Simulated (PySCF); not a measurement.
H2Si2, neutral, multiplicity 1. Atoms are numbered in the order given.

```xyz
4

Si     0.0000     0.0000    -0.9705
Si     0.0000     0.0000     1.2278
H      0.0000    -1.2347    -1.8013
H      0.0000     1.2347    -1.8013
```

The structure is a stationary point at r2SCAN-D4/def2-TZVP. The isomer is the one that the SMILES or the coordinates give; other isomers of the formula were not compared.

Calculation: PBE0/def2-TZVPD (PySCF).

Atomic charges (e):

```json
[
 {"atom": "Si1", "meta-Löwdin": "0.02", "IAO": "0.07"},
 {"atom": "Si2", "meta-Löwdin": "0.06", "IAO": "0.06"},
 {"atom": "H3", "meta-Löwdin": "-0.04", "IAO": "-0.07"},
 {"atom": "H4", "meta-Löwdin": "-0.04", "IAO": "-0.07"}
]
```
